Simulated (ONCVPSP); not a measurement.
# astatine: ONCV pseudisation with PBE, fully relativistic reference atom.

Input for ONCVPSP 4.0.1:

```
# ATOM AND REFERENCE CONFIGURATION
# atsym  z   nc   nv     iexc    psfile
  At 85.00   12    3        4      upf
#
#   n    l    f
    1    0    2.00
    2    0    2.00
    2    1    6.00
    3    0    2.00
    3    1    6.00
    3    2   10.00
    4    0    2.00
    4    1    6.00
    4    2   10.00
    4    3   14.00
    5    0    2.00
    5    1    6.00
    5    2   10.00
    6    0    2.00
    6    1    5.00
#
# PSEUDOPOTENTIAL AND OPTIMIZATION
# lmax
    2
#
#   l,   rc,      ep,       ncon, nbas, qcut
    0    1.80    0.00    3    8    4.40
    1    2.15    0.00    4    7    3.60
    2    1.45    0.00    3    8   12.40
#
# LOCAL POTENTIAL
# lloc, lpopt,  rc(5),   dvloc0
    4    5    0.95    6.00
#
# VANDERBILT-KLEINMAN-BYLANDER PROJECTORs
# l, nproj, debl
    0    2    2.10
    1    2    3.30
    2    3    2.80
#
# MODEL CORE CHARGE
# icmod, fcfact, rcfact
    0    0.00    0.00
#
# LOG DERIVATIVE ANALYSIS
# epsh1, epsh2, depsh
   -3.00    5.00    0.02
#
# OUTPUT GRID
# rlmax, drl
    6.00    0.01
#
# TEST CONFIGURATIONS
# ncnf
    4
# nvcnf
#   n    l    f
    3
    5    2   10.00
    6    0    2.00
    6    1    4.00
#
    3
    5    2   10.00
    6    0    2.00
    6    1    3.00
#
    3
    5    2   10.00
    6    0    2.00
    6    1    2.00
#
    3
    5    2   10.00
    6    0    2.00
    6    1    4.50
#
```

Command:

```bash
oncvpspr.x < At.dat > At.out
```

Resulting log (shortened: citation, most of the input echo, consistency checks and plot data are left out):

```
ONCVPSP  (Optimized Norm-Conservinng Vanderbilt PSeudopotential)
relativistic version 4.0.1

#   n    l    f        energy (Ha)
    1    0    2.00    -3.5190512D+03
    2    0    2.00    -6.3733123D+02
    2    1    6.00    -5.1719035D+02    -6.1276679D+02
    3    0    2.00    -1.5546750D+02
    3    1    6.00    -1.2282496D+02    -1.4437183D+02
    3    2   10.00    -1.0029304D+02    -1.0482203D+02
    4    0    2.00    -3.6608324D+01
    4    1    6.00    -2.6363964D+01    -3.1744648D+01
    4    2   10.00    -1.7495770D+01    -1.8498715D+01
    4    3   14.00    -7.0090931D+00    -7.2477104D+00
    5    0    2.00    -6.8249729D+00
    5    1    6.00    -3.9942651D+00    -5.0896542D+00
    5    2   10.00    -1.3886953D+00    -1.5324458D+00
    6    0    2.00    -7.0694172D-01
    6    1    5.00    -2.1647346D-01    -3.2533481D-01

Reference configufation results
  iterations    25
  all-electron total energy (Ha)   -2.29276383D+04

Begin loop to  construct optimized pseudo wave functions
and semi-local pseudopoentials for all angular momenta

   Wellstate for l =  0  n =  8 kap= -1
     eigenvalue =   1.3931
     asymptotic potential =   1.8931
     half-point radius =  4.5513

Calculating optimized projector #   1

 for l=   0

    Fraction of norm inside rc  0.440322
    Optimizing pswf for qcut=   4.41 a_B^-1,  ecut=   9.72 Ha
    Residual kinetic energy error=  2.56D-04 Ha
 ERROR pspot:  first pseudo wave function has node,          program will stop
 ERROR pspot: try changing psp parameters for this l
```

The run stopped because the optimised pseudo-wave of the first projector has a node, so the radial equation cannot be inverted for a potential.

The run took about 0.4 s on one core of a shared server CPU.
